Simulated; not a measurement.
System: GeBr, charge 0, doublet. GeBr (SMILES [Br][Ge], doublet).
B3LYP-D3(BJ)/def2-TZVP minimum from the program:
```
Ge
Br 1 2.3528
```
Charge 0, spin multiplicity 2.

Property: atomisation energy (electronic, to ground-state atoms), in kcal/mol. UHF or UKS for unpaired electrons; spin-orbit terms are left out. Correlated methods leave the cores frozen (noble-gas shells, and filled d and f shells in the p block). No relativity. CBS(X,Y): correlation extrapolated as X^-3, Hartree-Fock from the larger set (Q,5: extrapolated as (X+1)exp(-9√X)). A bracket is a step between two methods taken in the basis named. Double hybrids freeze cores in their MP2 part. Spin-orbit terms, left out, reach several kcal/mol for Br and I, and more for heavier atoms.

CCSD(T)/CBS(cc-pVQZ,cc-pV5Z) + [CCSDT(Q) - CCSD(T)]/cc-pVQZ + [CCSDTQ - CCSDT(Q)]/cc-pVDZ gives 84.3 kcal/mol.

Question: What does PBE/def2-TZVPD give here, and how do the other levels compare?

Answer: PBE gives 89.6 kcal/mol, 5.3 kcal/mol above it. Differences of the others: PBE0/def2-TZVPD 1.3; wB97M-V/def2-TZVPD -0.7; B2PLYP/def2-TZVPD -1.1; CCSD(T)/CBS(cc-pVQZ,cc-pV5Z) -0.1 kcal/mol.
